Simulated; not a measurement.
# Nudged elastic band run: ClF5HMo

Input file:

```yaml
crystal:
  periodic: [false, false, false]
  atoms:
    - { symbol: Mo, position_ang: [0.0, 0.278079, -0.295962] }
    - { symbol: F, position_ang: [0.0, 0.250522, 1.553455] }
    - { symbol: F, position_ang: [1.683129, -0.323186, -0.300164] }
    - { symbol: F, position_ang: [0.0, 2.075554, -0.284485] }
    - { symbol: F, position_ang: [-1.683129, -0.323186, -0.300164] }
    - { symbol: Cl, position_ang: [0.0, -2.892717, -0.312544] }
    - { symbol: F, position_ang: [0.0, 0.274201, -2.14561] }
    - { symbol: H, position_ang: [0.0, 0.120731, 5.575473] }
magnetization:
  spin_polarized: true
  initial_magnetization: 1
basis:
  gaussian: { orbitals: def2-SVP }
hamiltonian:
  xc: hf
neb:
  order_check: false
  images: 5
  f_tol: 0.05
  max_iterations: 60
  final_atoms:
    - { symbol: Mo, position_ang: [0.00068653, 0.03012594, -0.1267867] }
    - { symbol: F, position_ang: [0.00704947, 0.28940445, 2.20554293] }
    - { symbol: F, position_ang: [1.73682909, 0.11625429, 0.30457913] }
    - { symbol: F, position_ang: [1.439e-05, 1.86058462, -0.35661309] }
    - { symbol: F, position_ang: [-1.73320245, 0.11734535, 0.3150264] }
    - { symbol: Cl, position_ang: [0.00017831, -2.26631554, 0.34522433] }
    - { symbol: F, position_ang: [-0.00482354, -0.21571628, -1.90683755] }
    - { symbol: H, position_ang: [-0.0067318, -0.47168485, 2.70986355] }
  initial_path:
    images:
      - { positions_ang: [[0.0, 0.278079, -0.295962], [0.0, 0.250522, 1.553455], [1.683129, -0.323186, -0.300164], [0.0, 2.075554, -0.284485], [-1.683129, -0.323186, -0.300164], [0.0, -2.892717, -0.312544], [0.0, 0.274201, -2.14561], [0.0, 0.120731, 5.575473]] }
      - { positions_ang: [[0.0, 0.18455322, -0.19743444], [0.0, 0.17003588, 1.70883253], [1.712086, -0.21629011, -0.20023578], [0.0, 1.97286022, -0.19316012], [-1.712086, -0.21629011, -0.20023578], [0.0, -2.69929817, -0.20408182], [0.0, 0.17859087, -2.02052345], [0.0, 0.0858362, 4.79683786]] }
      - { positions_ang: [[0.0, 0.09102744, -0.09890689], [0.0, 0.08954976, 1.86421005], [1.741043, -0.10939423, -0.10030755], [0.0, 1.87016644, -0.10183525], [-1.741043, -0.10939423, -0.10030755], [0.0, -2.50587934, -0.09561964], [0.0, 0.08298075, -1.89543689], [0.0, 0.05094141, 4.01820273]] }
      - { positions_ang: [[0.0, -0.00249834, -0.00037933], [0.0, 0.00906364, 2.01958758], [1.77, -0.00249834, -0.00037933], [0.0, 1.76747266, -0.01051037], [-1.77, -0.00249834, -0.00037933], [0.0, -2.3124605, 0.01284253], [0.0, -0.01262938, -1.77035034], [0.0, 0.01604661, 3.23956759]] }
      - { positions_ang: [[0.00022884, 0.00837642, -0.04251512], [0.00234982, 0.10251057, 2.0815727], [1.75894303, 0.03708587, 0.10127349], [4.8e-06, 1.79850998, -0.12587794], [-1.75773415, 0.03744956, 0.10475591], [5.944e-05, -2.29707885, 0.12363647], [-0.00160785, -0.08032501, -1.81584608], [-0.00224393, -0.14653054, 3.06299958]] }
      - { positions_ang: [[0.00045769, 0.01925118, -0.08465091], [0.00469965, 0.19595751, 2.14355781], [1.74788606, 0.07667008, 0.20292631], [9.59e-06, 1.8295473, -0.24124552], [-1.7454683, 0.07739746, 0.20989116], [0.00011887, -2.28169719, 0.2344304], [-0.00321569, -0.14802065, -1.86134181], [-0.00448787, -0.30910769, 2.88643157]] }
      - { positions_ang: [[0.00068653, 0.03012594, -0.1267867], [0.00704947, 0.28940445, 2.20554293], [1.73682909, 0.11625429, 0.30457913], [1.439e-05, 1.86058462, -0.35661309], [-1.73320245, 0.11734535, 0.3150264], [0.00017831, -2.26631554, 0.34522433], [-0.00482354, -0.21571628, -1.90683755], [-0.0067318, -0.47168485, 2.70986355]] }
```

Run as:

```bash
$ dft run input.yaml --threads 4 --pin off --max-ram 5120MiB --backend cpu --events-out ev --progress --plain --runs-dir out
```

Output, in part (warnings, iteration lines, the closing report on the highest movable image, with atoms numbered from 0):

```
NEB end point (image 0): max|allowed force component| = 6.889e-3 eV/Å (the criterion of neb.relax_end_points is 1.000e-2)
NEB end point (image 6): max|allowed force component| = 9.282e-3 eV/Å (the criterion of neb.relax_end_points is 1.000e-2)
NEB iter   1: max|band force component| = 7.225e0 eV/Å  barrier→ = 0.7732 eV  barrier← = 4.1631 eV  Δτ_max = 0.1996 Å  (6622 SCF iters)
NEB iter   2: max|band force component| = 2.910e0 eV/Å  barrier→ = 0.2593 eV  barrier← = 3.6492 eV  Δτ_max = 0.1998 Å  (602 SCF iters)
NEB iter   3: max|band force component| = 1.201e0 eV/Å  barrier→ = 0.5751 eV  barrier← = 3.9650 eV  Δτ_max = 0.1999 Å  (775 SCF iters)
NEB iter   4: max|band force component| = 9.517e-1 eV/Å  barrier→ = 2.1288 eV  barrier← = 5.5186 eV  Δτ_max = 0.1053 Å  (605 SCF iters)
NEB iter   5: max|band force component| = 8.529e-1 eV/Å  barrier→ = 2.0930 eV  barrier← = 5.4828 eV  Δτ_max = 0.2000 Å  (592 SCF iters)
NEB iter   6: max|band force component| = 1.756e0 eV/Å  barrier→ = 1.6328 eV  barrier← = 5.0227 eV  Δτ_max = 0.0993 Å  (615 SCF iters)
NEB iter   7: max|band force component| = 1.528e0 eV/Å  barrier→ = 1.4233 eV  barrier← = 4.8132 eV  Δτ_max = 0.0497 Å  (679 SCF iters)
NEB iter   8: max|band force component| = 5.743e-1 eV/Å  barrier→ = 1.3564 eV  barrier← = 4.7463 eV  Δτ_max = 0.0878 Å  (625 SCF iters)
NEB iter   9: max|band force component| = 2.992e-1 eV/Å  barrier→ = 1.3100 eV  barrier← = 4.6999 eV  CI = image 3  Δτ_max = 0.1945 Å  (681 SCF iters)
NEB iter  10: max|band force component| = 4.828e-1 eV/Å  barrier→ = 1.2482 eV  barrier← = 4.6381 eV  CI = image 3  Δτ_max = 0.1000 Å  (712 SCF iters)
NEB iter  11: max|band force component| = 4.626e-1 eV/Å  barrier→ = 1.2339 eV  barrier← = 4.6238 eV  CI = image 3  Δτ_max = 0.0996 Å  (680 SCF iters)
NEB iter  12: max|band force component| = 5.125e-1 eV/Å  barrier→ = 1.2359 eV  barrier← = 4.6257 eV  CI = image 3  Δτ_max = 0.0499 Å  (695 SCF iters)
NEB iter  13: max|band force component| = 4.091e-1 eV/Å  barrier→ = 1.2317 eV  barrier← = 4.6216 eV  CI = image 3  Δτ_max = 0.0506 Å  (690 SCF iters)
NEB iter  14: max|band force component| = 3.926e-1 eV/Å  barrier→ = 1.2177 eV  barrier← = 4.6075 eV  CI = image 3  Δτ_max = 0.0997 Å  (683 SCF iters)
NEB iter  15: max|band force component| = 4.132e-1 eV/Å  barrier→ = 1.2206 eV  barrier← = 4.6104 eV  CI = image 3  Δτ_max = 0.0999 Å  (761 SCF iters)
NEB iter  16: max|band force component| = 3.593e-1 eV/Å  barrier→ = 1.2320 eV  barrier← = 4.6218 eV  CI = image 3  Δτ_max = 0.0996 Å  (743 SCF iters)
NEB iter  17: max|band force component| = 1.041e0 eV/Å  barrier→ = 1.2280 eV  barrier← = 4.6179 eV  CI = image 3  Δτ_max = 0.0504 Å  (696 SCF iters)
NEB iter  18: max|band force component| = 9.462e-1 eV/Å  barrier→ = 1.2296 eV  barrier← = 4.6194 eV  CI = image 3  Δτ_max = 0.0502 Å  (757 SCF iters)
NEB iter  19: max|band force component| = 4.087e-1 eV/Å  barrier→ = 1.2248 eV  barrier← = 4.6147 eV  CI = image 3  Δτ_max = 0.1008 Å  (717 SCF iters)
NEB iter  20: max|band force component| = 3.697e-1 eV/Å  barrier→ = 1.2142 eV  barrier← = 4.6041 eV  CI = image 3  Δτ_max = 0.1010 Å  (587 SCF iters)
NEB iter  21: max|band force component| = 3.416e-1 eV/Å  barrier→ = 1.2011 eV  barrier← = 4.5910 eV  CI = image 3  Δτ_max = 0.1008 Å  (654 SCF iters)
NEB iter  22: max|band force component| = 3.159e-1 eV/Å  barrier→ = 1.1908 eV  barrier← = 4.5807 eV  CI = image 3  Δτ_max = 0.1971 Å  (651 SCF iters)
NEB iter  23: max|band force component| = 3.817e-1 eV/Å  barrier→ = 1.2057 eV  barrier← = 4.5955 eV  CI = image 3  Δτ_max = 0.1996 Å  (657 SCF iters)
NEB iter  24: max|band force component| = 1.267e0 eV/Å  barrier→ = 1.1952 eV  barrier← = 4.5851 eV  CI = image 3  Δτ_max = 0.1012 Å  (705 SCF iters)
NEB iter  25: max|band force component| = 1.875e0 eV/Å  barrier→ = 1.1570 eV  barrier← = 4.5469 eV  CI = image 3  Δτ_max = 0.0500 Å  (686 SCF iters)
NEB iter  26: max|band force component| = 9.546e-1 eV/Å  barrier→ = 1.1366 eV  barrier← = 4.5265 eV  CI = image 3  Δτ_max = 0.0499 Å  (701 SCF iters)
NEB iter  27: max|band force component| = 1.022e0 eV/Å  barrier→ = 1.1254 eV  barrier← = 4.5152 eV  CI = image 3  Δτ_max = 0.0251 Å  (604 SCF iters)
NEB iter  28: max|band force component| = 1.605e-1 eV/Å  barrier→ = 1.1241 eV  barrier← = 4.5139 eV  CI = image 3  Δτ_max = 0.0502 Å  (646 SCF iters)
NEB iter  29: max|band force component| = 1.455e-1 eV/Å  barrier→ = 1.1272 eV  barrier← = 4.5171 eV  CI = image 3  Δτ_max = 0.1010 Å  (651 SCF iters)
NEB iter  30: max|band force component| = 1.350e-1 eV/Å  barrier→ = 1.1241 eV  barrier← = 4.5139 eV  CI = image 3  Δτ_max = 0.0504 Å  (654 SCF iters)
NEB iter  31: max|band force component| = 1.265e-1 eV/Å  barrier→ = 1.1248 eV  barrier← = 4.5146 eV  CI = image 3  Δτ_max = 0.1006 Å  (613 SCF iters)
NEB iter  32: max|band force component| = 9.324e-2 eV/Å  barrier→ = 1.1253 eV  barrier← = 4.5152 eV  CI = image 3  Δτ_max = 0.1012 Å  (651 SCF iters)
NEB iter  33: max|band force component| = 7.836e-2 eV/Å  barrier→ = 1.1270 eV  barrier← = 4.5169 eV  CI = image 3  Δτ_max = 0.0974 Å  (663 SCF iters)
NEB iter  34: max|band force component| = 1.148e-1 eV/Å  barrier→ = 1.1264 eV  barrier← = 4.5163 eV  CI = image 3  Δτ_max = 0.0461 Å  (699 SCF iters)
NEB iter  35: max|band force component| = 2.108e-1 eV/Å  barrier→ = 1.1247 eV  barrier← = 4.5146 eV  CI = image 3  Δτ_max = 0.0232 Å  (621 SCF iters)
NEB iter  36: max|band force component| = 3.640e-2 eV/Å  barrier→ = 1.1239 eV  barrier← = 4.5138 eV  CI = image 3  Δτ_max = 0.0000 Å  (7686 SCF iters)
Total energy: -27870.13903802 eV, -1024.2087185887 hartree
Atom 0 at    -0.013212    -0.015347    -0.428419 Å, force     0.008784     0.033236     0.040214 eV/Å
Atom 1 at    -0.209709     1.100632     2.450027 Å, force    -0.007466    -0.008431    -0.014336 eV/Å
Atom 2 at     1.570232     0.142967     0.370503 Å, force     0.012430    -0.004951    -0.016480 eV/Å
Atom 3 at     0.072055     1.777137    -0.871997 Å, force     0.001595    -0.001196     0.001287 eV/Å
Atom 4 at    -1.680283     0.245404     0.141169 Å, force    -0.015844    -0.003780    -0.024594 eV/Å
Atom 5 at    -0.118459    -2.252616     0.142107 Å, force    -0.008822    -0.011879    -0.000157 eV/Å
Atom 6 at     0.094565    -0.410863    -2.181024 Å, force    -0.001085    -0.002999     0.009298 eV/Å
Atom 7 at     0.284812    -1.127317     3.867634 Å, force     0.010408    -0.000000     0.004769 eV/Å
Dipole moment:    -0.015594     0.012584     0.246027 e Å
```

The forces met the threshold. Neighbouring images differ by up to 4.0 eV, so the band resolves the path poorly. A vibrational analysis at the climbing image gives one clearly imaginary mode, 297i cm⁻¹, and a faint second one (35i cm⁻¹) that may be numerical noise or a soft torsion: probably a first-order saddle point.

Final band (atoms are numbered from 1 in the order of the input):

```csv
image,path coordinate (Å),energy (eV),Mo1–Cl6 (Å),F2–H8 (Å)
0,0.00,0.00,3.17,4.02
1,1.35,0.00,3.17,3.80
2,2.70,0.01,3.08,3.20
3,4.05,1.12,2.31,2.69
4,4.79,0.78,2.32,1.65
5,5.52,-3.24,2.33,0.91
6,6.26,-3.39,2.34,0.91
```

Time of the run: 17 min on 4 threads of Arm Neoverse V2, with other jobs on the host, peak memory 0.69 GiB.
